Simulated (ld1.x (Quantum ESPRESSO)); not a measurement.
Li PAW: all-electron and pseudo phase curves

| Property | Result |
| --- | --- |
| Element | Li (Z = 3) |
| Generator | ld1.x (Quantum ESPRESSO) 7.5 |
| Type | PAW |
| Functional | PBE |
| Relativity | non-relativistic |
| Frozen core | [He] |
| Valence charge | 1 |
| Reference configuration | 2s0.5 2p0.5 |
| Partial waves | 2s (bound): rcut 2.60, rcutus 3.35 bohr; 2s channel at 0.55 Ry: rcut 2.60, rcutus 3.35 bohr; 2p (bound): rcut 4.30, rcutus 4.60 bohr; 2p channel at 2.65 Ry: rcut 4.30, rcutus 4.60 bohr |
| Local potential | all-electron potential smoothed inside 2.90 bohr (lloc = -1) |
| Core correction | Bessel-smoothed model core inside 2.15 bohr |
| Augmentation charge | BESSEL, radius 2.00 bohr |

The phase is arctan(r·u′/u) with u = r·R(r), unwrapped; energies in Ry, scanned from -2 to 5 Ry. A pole is an energy at which the radial function vanishes at the test radius. The pseudo phase is shifted by a multiple of π to meet the all-electron one at the reference energy, and phase errors are pseudo minus all-electron; the curves can meet again beyond the range given. Levels narrower than the energy grid can be missing from the lists of poles.

```csv
channel,radius (bohr),reference energy (Ry),"poles, all-electron","poles, pseudo",unbroken range about the reference energy with phases within 0.05 rad,phase error 1 Ry above the reference energy (rad)
s,4.99,-0.23,"-0.04, 1.50, 3.99","-0.04, 1.50, 3.45",below 2.2,-0.000
p,4.99,-0.10,"0.14, 1.44, 3.60","0.18, 1.80, 3.85",below 0.2,+2.025
```

Phases in the p channel:

```json
{"E (Ry)": "-2.00", "all-electron": "1.423", "pseudo": "1.424"}
{"E (Ry)": "-1.52", "all-electron": "1.399", "pseudo": "1.401"}
{"E (Ry)": "-1.04", "all-electron": "1.357", "pseudo": "1.360"}
{"E (Ry)": "-0.56", "all-electron": "1.248", "pseudo": "1.256"}
{"E (Ry)": "-0.08", "all-electron": "-0.732", "pseudo": "-0.731"}
{"E (Ry)": "0.40", "all-electron": "-1.841", "pseudo": "-1.720"}
{"E (Ry)": "0.88", "all-electron": "-4.321", "pseudo": "-2.264"}
{"E (Ry)": "1.36", "all-electron": "-4.690", "pseudo": "-4.461"}
{"E (Ry)": "1.84", "all-electron": "-4.831", "pseudo": "-4.729"}
{"E (Ry)": "2.32", "all-electron": "-5.487", "pseudo": "-5.256"}
{"E (Ry)": "2.80", "all-electron": "-7.666", "pseudo": "-7.662"}
{"E (Ry)": "3.28", "all-electron": "-7.809", "pseudo": "-7.793"}
{"E (Ry)": "3.76", "all-electron": "-7.873", "pseudo": "-7.846"}
{"E (Ry)": "4.24", "all-electron": "-7.941", "pseudo": "-7.888"}
{"E (Ry)": "4.72", "all-electron": "-8.133", "pseudo": "-7.939"}
```

Time and hardware: the calculation behind this took 0.38 s of wall time on one thread (processor not recorded).
